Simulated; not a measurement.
The numbers below are computed, except where a source is named.
Kinetic energies: the exact non-interacting value of the Kohn-Sham orbitals and orbital-free approximations, in hartree. Species: Yb [Xe] 4f14 6s2; Ar3+ [Ne] 3s2 3p3; Bk4+ [Rn] 5f7; Ba [Xe] 6s2; K [Ar] 4s1. Code: a radial shooting solver on a logarithmic mesh with Libxc functionals. Model: non-relativistic Kohn-Sham, exchange-only LDA, spin-polarised, spherical densities, point nucleus. Every spin shell is full or empty, so the densities are truly spherical. Functionals are evaluated on that one density, not self-consistently.

| functional | Yb | Ar3+ | Bk4+ | Ba | K |
|---|---|---|---|---|---|
| exact | 13380.9 | 521.599 | 29080.6 | 7874.73 | 596.711 |
| Thomas-Fermi | 12726 | 484.49 | 27823 | 7468.7 | 554.93 |
| von Weizsacker | 4958.8 | 307.41 | 9644.9 | 3151.4 | 342.62 |
| TF + vW | 17685 | 791.91 | 37468 | 10620 | 897.54 |
| LC94 | 13373 | 522.34 | 29092 | 7877.0 | 597.35 |
| Thakkar | 13272 | 521.03 | 28842 | 7823.6 | 595.70 |
| Pearson | 13254 | 513.88 | 28856 | 7802.1 | 588.25 |
| LKT | 15612 | 675.27 | 33387 | 9316.9 | 766.22 |
| Ernzerhof | 13307 | 521.75 | 28950 | 7839.2 | 596.22 |

Time and hardware: 5 timed runs behind this took 0.12 to 0.32 s of wall time each (median 0.25 s), on one thread (processor not recorded).
